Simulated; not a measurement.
`BN(C)[SiH3]` + `OB(O)Br` → `OB(Br)O[SiH3]` + `BNC`  (ligand exchange at the Si–N bond)

Calculated with an electronic-structure code (gas phase, PBE0-D4/def2-TZVP geometries, no zero-point term in ΔE). CBS: MP2 limit from def2 TZ/QZ plus the TZ coupled-cluster correction, frozen cores. Functionals use def2-TZVPP. B3LYP here is the variant with VWN-RPA as its local correlation; programs differ in this. HSE06 is defined as in plane-wave codes. For Br outer-core shells are correlated without core-valence functions, which leaves a few kJ/mol of doubt a bond. Scalar relativity is left out up to krypton. Each species was taken in one conformer, which may not be the lowest.

`BN(C)[SiH3]`:

Z-matrix (Å, degrees):
```
C
N 1 1.458
H 1 1.090 2 109.8
H 1 1.095 2 111.1 3 120.0
H 1 1.095 2 111.1 3 -120.0
Si 2 1.751 1 115.8 3 -180.0
B 2 1.396 1 121.9 3 0.1
H 6 1.488 2 109.3 1 -58.8
H 6 1.488 2 109.3 1 58.7
H 6 1.479 2 109.3 1 180.0
H 7 1.197 2 119.3 1 180.0
H 7 1.200 2 119.3 1 -0.0
```

`OB(O)Br`:

Z-matrix (Å, degrees):
```
B
O 1 1.347
Br 1 1.936 2 117.8
O 1 1.354 2 121.5 3 -180.0
H 2 0.962 1 112.1 3 180.0
H 4 0.960 1 113.7 2 -180.0
```

`OB(Br)O[SiH3]`:

Cartesian coordinates in Å:
```
O 0.508 2.162 0.972
B 0.546 0.928 0.433
Br 2.279 0.059 0.137
O -0.587 0.298 0.101
Si -0.940 -1.180 -0.563
H 1.376 2.520 1.172
H -0.441 -2.262 0.319
H -2.415 -1.237 -0.665
H -0.326 -1.289 -1.908
```

`BNC`:

Cartesian coordinates in Å:
```
B -0.192 0.129 1.389
N 0.362 -0.321 0.204
C -0.028 0.056 -1.134
H -1.094 0.916 1.345
H 0.248 -0.282 2.424
H 1.121 -0.983 0.237
H -0.849 0.771 -1.076
H 0.798 0.524 -1.677
H -0.366 -0.809 -1.713
```

```csv
level,ΔE (kJ/mol),difference from CCSD(T)/CBS
LDA (SPW92),-50.7,5.1
PBE-D4,-52.0,3.8
revPBE-D4,-48.3,7.5
BLYP-D4,-57.5,-1.7
r2SCAN-D4,-57.8,-2.0
B97M-V,-58.5,-2.7
B3LYP-D4,-59.1,-3.3
r2SCANh-D4,-57.8,-2.0
r2SCAN0-D4,-57.7,-1.9
HSE06-D4,-53.4,2.4
BHLYP-D4,-62.4,-6.6
CAM-B3LYP-D4,-60.3,-4.5
ωB97X-V,-56.3,-0.5
ωB97M-V,-55.8,0.0
B2PLYP,-59.1,-3.3
PBE-QIDH,-54.3,1.5
PBE,-53.6,2.2
revPBE,-54.5,1.3
BLYP,-61.2,-5.4
PBE0,-54.6,1.2
B3LYP,-61.5,-5.7
r2SCANh,-58.2,-2.4
r2SCAN0,-58.1,-2.3
HSE06,-54.4,1.4
BHLYP,-63.4,-7.6
CAM-B3LYP,-61.3,-5.5
LC-ωPBE,-55.2,0.6
RPA@PBE/def2-TZVPP,-53.9,1.9
HF/def2-SVP,-59.3,-3.5
MP2/def2-SVP,-48.6,7.2
CCSD/def2-SVP,-50.5,5.3
CCSD(T)/def2-SVP,-49.2,6.6
MP2/def2-TZVPP,-53.4,2.4
CCSD/def2-TZVPP,-56.0,-0.2
CCSD(T)/def2-TZVPP,-54.2,1.6
HF/def2-QZVPP,-68.4,-12.6
MP2/def2-QZVPP,-54.6,1.2
SCS-MP2/def2-QZVPP,-57.5,-1.7
HF/CBS(def2),-68.5,-12.7
CCSD/CBS(def2),-57.6,-1.8
CCSD(T)/CBS,-55.8,0
```

Largest T1 diagnostic among the species: 0.012.

In def2-TZVPP, CCSD(T) changes the Hartree–Fock value by +13.3 kJ/mol (the triples alone add +1.8 kJ/mol) and MP2 changes it by +14.1 kJ/mol. Leaving LDA and LC-ωPBE aside and taking each functional with its dispersion term where it has one, the values spread over 14.1 kJ/mol, from BHLYP-D4 to revPBE-D4. At CCSD(T), def2-SVP lies +6.6 kJ/mol from the extrapolated value and def2-TZVPP +1.6 kJ/mol.

CCSD(T)/CBS has its own doubt, a few kJ/mol and more with outer-core shells, so smaller differences from it don't rank the levels.

Wall-clock times of runs on species here (6 to 12 atoms): revPBE-D4/def2-TZVPP single point (4 runs), 0.7 to 3.9 s each on 2 to 4 threads; PBE0-D4/def2-TZVPP single point (4 runs), 0.85 to 4.9 s each on 2 to 4 threads; CCSD(T)/def2-SVP single point (4 runs), 0.6 to 14 s each on 2 to 4 threads; r2SCANh-D4/def2-TZVPP single point (4 runs), 1.5 to 9 s each on 2 to 4 threads; B97M-V/def2-TZVPP single point (4 runs), 2.4 to 18 s each on 2 to 4 threads; PBE0-D4/def2-TZVP vibrational analysis (4 runs), 28 s to 3.8 min each on 2 to 4 threads, plus one NVIDIA H100 GPU for one of the runs. They ran on AMD EPYC 7R13 or Arm Neoverse V2 (where recorded). Some hosts and some GPUs were shared, and the program was a development build.
